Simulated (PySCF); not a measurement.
C2H9AlO3 (SMILES CO.[CH3][Al]([OH])[OH]), singlet, at a GFN2-xTB geometry (such geometries of metal compounds can be far from the true shape); PySCF with CASSCF(6,5)/STO-3G.

Here is a job for PySCF.
```python
from pyscf import gto, scf, mcscf
import numpy

mol = gto.M(
    atom='''
Al    0.161598    0.048565    0.654169
C     1.651870    1.317375    0.200624
H     2.302349    0.957223   -0.597087
H     2.299474    1.465384    1.064817
H     1.315640    2.311962   -0.093700
O     0.608908   -1.541859    0.804436
H     0.932496   -2.401017    1.018928
O    -1.149033    0.725689    1.436818
H    -1.683346    1.074138    2.131880
C    -0.554637   -0.576097   -2.315877
O    -0.818657   -0.041474   -1.040370
H    -1.397843   -1.172483   -2.674439
H     0.316114   -1.216600   -2.198616
H    -0.326428    0.211218   -3.038550
H    -1.572364    0.552321   -1.032976
''',
    basis='sto-3g',
    charge=0,
    spin=0,
    verbose=4,
)

mf = scf.RHF(mol)
mf.kernel()
mc = mcscf.CASSCF(mf, 5, 6)
mc.fix_spin_(ss=0.0)
mc = mc.newton()
mc.kernel()
occ = numpy.linalg.eigvalsh(mc.fcisolver.make_rdm1(mc.ci, mc.ncas, mc.nelecas))[::-1]
ss = mc.fcisolver.spin_square(mc.ci, mc.ncas, mc.nelecas)[0]
print('natural occupations', occ.round(4), ' <S^2>', round(ss, 4))
```

Q: Write the output that PySCF gives for this input, abridged.

A: 
```
PySCF version 2.14.0

[INPUT] verbose = 4
[INPUT] num. atoms = 15
[INPUT] num. electrons = 58
[INPUT] charge = 0
[INPUT] spin (= nelec alpha-beta = 2S) = 0
[INPUT] symmetry False subgroup None
[INPUT] Mole.unit = angstrom
[INPUT] Symbol           X                Y                Z      unit          X                Y                Z       unit  Magmom
[...]
nuclear repulsion = 325.110609853683
number of shells = 29
number of NR pGTOs = 129
number of NR cGTOs = 43
basis = sto-3g
ecp = {}

******** <class 'pyscf.scf.hf.RHF'> ********
method = RHF
initial guess = minao
damping factor = 0
level_shift factor = 0
DIIS = <class 'pyscf.scf.diis.CDIIS'>
diis_start_cycle = 1
diis_space = 8
diis_damp = 0
SCF conv_tol = 1e-09
SCF conv_tol_grad = None
SCF max_cycles = 50
direct_scf = True
direct_scf_tol = 1e-13
Set gradient conv threshold to 3.16228e-05
Initial guess from minao.
init E= -541.069168713029
[...]
cycle= 1 E= -540.456559172032  delta_E= 0.613  |g|= 0.705  |ddm|= 4.36
[...]
cycle= 2 E= -540.635250095873  delta_E= -0.179  |g|= 0.118  |ddm|= 1.11
[...]
cycle= 3 E= -540.6401561035  delta_E= -0.00491  |g|= 0.0233  |ddm|= 0.181
[...]
cycle= 4 E= -540.640430935843  delta_E= -0.000275  |g|= 0.00384  |ddm|= 0.0479
[...]
cycle= 5 E= -540.640438059884  delta_E= -7.12e-06  |g|= 0.000705  |ddm|= 0.00824
[...]
cycle= 6 E= -540.640438323181  delta_E= -2.63e-07  |g|= 0.00018  |ddm|= 0.00143
[...]
cycle= 7 E= -540.640438344258  delta_E= -2.11e-08  |g|= 3.01e-05  |ddm|= 0.000472
[...]
cycle= 8 E= -540.640438344966  delta_E= -7.08e-10  |g|= 7.12e-06  |ddm|= 9.25e-05
[...]
Extra cycle  E= -540.640438345001  delta_E= -3.47e-11  |g|= 2.94e-06  |ddm|= 1.7e-05
converged SCF energy = -540.640438345001

******** <class 'pyscf.mcscf.newton_casscf.CASSCF'> ********
CAS (3e+3e, 5o), ncore = 26, nvir = 12
max_cycle_macro = 50
max_cycle_micro = 10
conv_tol = 1e-07
conv_tol_grad = None
orbital rotation max_stepsize = 0.03
augmented hessian ah_max_cycle = 30
augmented hessian ah_conv_tol = 1e-12
augmented hessian ah_linear dependence = 1e-14
augmented hessian ah_level shift = 1e-08
augmented hessian ah_start_tol = 500
augmented hessian ah_start_cycle = 3
augmented hessian ah_grad_trust_region = 3
kf_trust_region = 3
kf_interval = 5
natorb = False
canonicalization = True
internal_rotation = False
******** <class 'pyscf.fci.addons.SpinPenaltyFCISolver'> ********
max. cycles = 50
conv_tol = 1e-08
davidson only = True
linear dependence = 1e-12
level shift = 0.001
max iter space = 12
[...]
CASCI E = -540.64201221531  dE = -540.64201  S^2 = 0.0000000
[...]
macro 31 (5 JK  1 micro), CASSCF E = -540.671272607803  dE = -2.274e-13  |grad|=0.00157  S^2 = 0.0000000
macro 32 (5 JK  1 micro), CASSCF E = -540.671272607803  dE = 1.137e-13  |grad|=0.00157  S^2 = 0.0000000
macro 33 (5 JK  1 micro), CASSCF E = -540.671272607803  dE = 4.547e-13  |grad|=0.00157  S^2 = 0.0000000
macro 34 (5 JK  1 micro), CASSCF E = -540.671272607803  dE = -4.547e-13  |grad|=0.00157  S^2 = 0.0000000
macro 35 (5 JK  1 micro), CASSCF E = -540.671272607803  dE = 1.137e-13  |grad|=0.00157  S^2 = 0.0000000
macro 36 (5 JK  1 micro), CASSCF E = -540.671272607803  dE = -3.411e-13  |grad|=0.00157  S^2 = 0.0000000
macro 37 (5 JK  1 micro), CASSCF E = -540.671272607803  dE = 3.411e-13  |grad|=0.00157  S^2 = 0.0000000
macro 38 (5 JK  1 micro), CASSCF E = -540.671272607803  dE = 1.137e-13  |grad|=0.00157  S^2 = 0.0000000
macro 39 (5 JK  1 micro), CASSCF E = -540.671272607803  dE = 0  |grad|=0.00157  S^2 = 0.0000000
macro 40 (5 JK  1 micro), CASSCF E = -540.671272607802  dE = 3.411e-13  |grad|=0.00157  S^2 = 0.0000000
macro 41 (5 JK  1 micro), CASSCF E = -540.671272607803  dE = -2.274e-13  |grad|=0.00157  S^2 = 0.0000000
macro 42 (5 JK  1 micro), CASSCF E = -540.671272607803  dE = 0  |grad|=0.00157  S^2 = 0.0000000
macro 43 (5 JK  1 micro), CASSCF E = -540.671272607803  dE = -1.137e-13  |grad|=0.00157  S^2 = 0.0000000
macro 44 (5 JK  1 micro), CASSCF E = -540.671272607803  dE = 1.137e-13  |grad|=0.00157  S^2 = 0.0000000
macro 45 (5 JK  1 micro), CASSCF E = -540.671272607803  dE = -1.137e-13  |grad|=0.00157  S^2 = 0.0000000
macro 46 (5 JK  1 micro), CASSCF E = -540.671272607802  dE = 3.411e-13  |grad|=0.00157  S^2 = 0.0000000
macro 47 (5 JK  1 micro), CASSCF E = -540.671272607802  dE = 1.137e-13  |grad|=0.00157  S^2 = 0.0000000
macro 48 (5 JK  1 micro), CASSCF E = -540.671272607803  dE = -4.547e-13  |grad|=0.00157  S^2 = 0.0000000
macro 49 (5 JK  1 micro), CASSCF E = -540.671272607802  dE = 7.958e-13  |grad|=0.00157  S^2 = 0.0000000
macro 50 (5 JK  1 micro), CASSCF E = -540.671272607803  dE = -1.023e-12  |grad|=0.00157  S^2 = 0.0000000
newton CASSCF not converged, 50 macro (100 KF 230 Hx) steps
CASSCF canonicalization
Density matrix diagonal elements [1.99757694 1.98215991 1.98135186 0.02024109 0.0186702 ]
CASSCF energy = -540.671272607803
CASCI E = -540.671272607803  E(CI) = -9.07742102053032  S^2 = 0.0000000
natural occupations [1.9986 1.9822 1.9807 0.0201 0.0185]  <S^2> 0.0
```

Convergence was not reached.
